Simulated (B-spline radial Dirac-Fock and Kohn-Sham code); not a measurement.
## Magnetic form factor of the 4f shell of No⁵⁴⁺

System: nobelium as No⁵⁴⁺ in the configuration [Kr] 4d10 4f2.

Level of theory: Dirac-Fock orbitals of the configuration average with a finite nucleus; an atomic code on a B-spline grid. ⟨j_K⟩ is the integral of the 4f radial density with the spherical Bessel function j_K(4πsr), s = sin θ/λ.

Hund's rules give S = 1, L = 5, J = 4 for 4f2, so g = 0.800, and the dipole approximation is F = ⟨j0⟩ + C₂⟨j2⟩ with C₂ = (2 − g)/g = 1.500.

| s (Å⁻¹) | ⟨j0⟩ | ⟨j2⟩ | ⟨j4⟩ | ⟨j6⟩ | F (dipole) |
| --- | --- | --- | --- | --- | --- |
| 0 | 1.0000 | 0.0000 | 0.0000 | 0.0000 | 1.0000 |
| 0.05 | 0.9986 | 0.0005 | 0.0000 | 0.0000 | 0.9995 |
| 0.1 | 0.9946 | 0.0022 | 0.0000 | 0.0000 | 0.9978 |
| 0.15 | 0.9878 | 0.0049 | 0.0000 | 0.0000 | 0.9951 |
| 0.2 | 0.9785 | 0.0086 | 0.0000 | 0.0000 | 0.9913 |
| 0.25 | 0.9665 | 0.0133 | 0.0001 | 0.0000 | 0.9865 |
| 0.3 | 0.9521 | 0.0190 | 0.0001 | 0.0000 | 0.9806 |
| 0.35 | 0.9354 | 0.0255 | 0.0003 | 0.0000 | 0.9736 |
| 0.4 | 0.9164 | 0.0329 | 0.0004 | 0.0000 | 0.9657 |
| 0.45 | 0.8953 | 0.0409 | 0.0007 | 0.0000 | 0.9567 |
| 0.5 | 0.8723 | 0.0497 | 0.0010 | 0.0000 | 0.9468 |
| 0.6 | 0.8210 | 0.0688 | 0.0020 | 0.0000 | 0.9242 |
| 0.7 | 0.7640 | 0.0894 | 0.0036 | 0.0001 | 0.8981 |
| 0.8 | 0.7028 | 0.1107 | 0.0058 | 0.0002 | 0.8688 |
| 0.9 | 0.6388 | 0.1319 | 0.0089 | 0.0004 | 0.8366 |
| 1 | 0.5734 | 0.1524 | 0.0127 | 0.0007 | 0.8019 |
| 1.1 | 0.5081 | 0.1714 | 0.0174 | 0.0011 | 0.7652 |
| 1.2 | 0.4441 | 0.1884 | 0.0230 | 0.0017 | 0.7267 |
| 1.4 | 0.3239 | 0.2150 | 0.0362 | 0.0037 | 0.6465 |
| 1.6 | 0.2193 | 0.2301 | 0.0516 | 0.0068 | 0.5645 |

Radial moments of the shell: ⟨r²⟩ = 0.07382, ⟨r⁴⟩ = 0.008514, ⟨r⁶⟩ = 0.001417 in powers of bohr.

Values without a named source are computed, but for edge energies of neutral atoms, which are taken from tables.
